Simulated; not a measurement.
Input file:

```yaml
crystal:
  periodic: [false, false, false]
  atoms:
    - { symbol: Al, position_ang: [0.0, 0.0, 0.0] }
    - { symbol: "N", position_ang: [0.0, 0.0, 2.27] }
    - { symbol: H, position_ang: [-0.877, -0.2713, 2.8] }
    - { symbol: H, position_ang: [0.877, 0.2713, 2.8] }
    - { symbol: O, position_ang: [1.5415, 0.0, -0.89] }
    - { symbol: H, position_ang: [1.8414, -0.9519, -1.0449] }
    - { symbol: H, position_ang: [-1.351, 0.0, -0.78] }
    - { symbol: Br, position_ang: [-0.339, 2.5493, 0.8545] }
    - { symbol: H, position_ang: [-0.1688, 1.2694, 2.0782] }
basis:
  gaussian: { orbitals: def2-SVP }
hamiltonian:
  xc: r2scan
  dispersion: d4
relax:
  f_tol: 0.15
  max_steps: 25
  restrain:
    - { distance: [0, 7], at: 3.61, k: 30.0 }
    - { distance: [8, 1], at: 2.26, k: 30.0 }
    - { distance: [0, 1], at: 1.92, k: 30.0 }
    - { distance: [8, 7], at: 1.55, k: 30.0 }
```

Launched with:

```bash
$ dft run input.yaml --threads 4 --pin off --max-ram 5120MiB --backend cpu --events-out ev --progress --plain --runs-dir out
```

Hardware: 4 threads of AMD EPYC 7B13 (Zen 3), with other jobs on the host.

Problem. Roughly how long does this run take, and how much memory?

Solution. 17 s, with a peak of 0.19 GiB, for 10 ionic steps.
